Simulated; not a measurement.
Consider the redistribution: `[ZnH][C]1=C[SiH2]1` + `FC([SiH3])S` → `F[CH]([SiH3])[ZnH]` + `SC1=C[SiH2]1`.

Isolated molecules relaxed with PBE0-D4/def2-TZVP; ΔE leaves out vibrations. CBS: MP2 limit from def2 TZ/QZ plus the TZ coupled-cluster correction, frozen cores. DFT in def2-TZVPP. B3LYP here is the variant with VWN-RPA as its local correlation; programs differ in this. Scalar relativity is left out up to krypton. Each species was taken in one conformer, which may not be the lowest.

(1) Is it downhill or uphill in electronic energy at CCSD(T)/CBS, and by how much? (Estimate.)

(2) What do these levels give: r2SCAN-D4, PBE0-D4, B3LYP-D4, ωB97X-V, ωB97M-V, r2SCAN, PBE0, MP2/def2-TZVPP, HF/def2-QZVPP, SCS-MP2/def2-QZVPP, HF/CBS(def2), MP2/CBS(def2)? (An estimate is asked.)

Largest T1 diagnostic among the species: 0.015.

## Answers

(1) The calculation gave: Uphill: ΔE = +0.25 eV.

(2) Computed: r2SCAN-D4 0.16, PBE0-D4 0.17, B3LYP-D4 0.15, ωB97X-V 0.22, ωB97M-V 0.23, r2SCAN 0.16, PBE0 0.17, MP2/def2-TZVPP 0.27, HF/def2-QZVPP 0.25, SCS-MP2/def2-QZVPP 0.25, HF/CBS(def2) 0.25, MP2/CBS(def2) 0.25 eV.

From PBE to PBE0 (25 % exact exchange), in def2-TZVPP and without D4, ΔE moves by +0.04 eV.

Wall times of runs on species here (8 to 9 atoms): PBE0-D4/def2-TZVPP single point (4 runs), 2.4 to 6 s each; PBE0-D4/def2-TZVP vibrational analysis (3 runs), 2.2 to 4.1 min each. They ran on 2 to 4 threads of various Arm Neoverse and Intel Xeon processors (where recorded). Some hosts were shared, so the times are rough. The program was a development build.
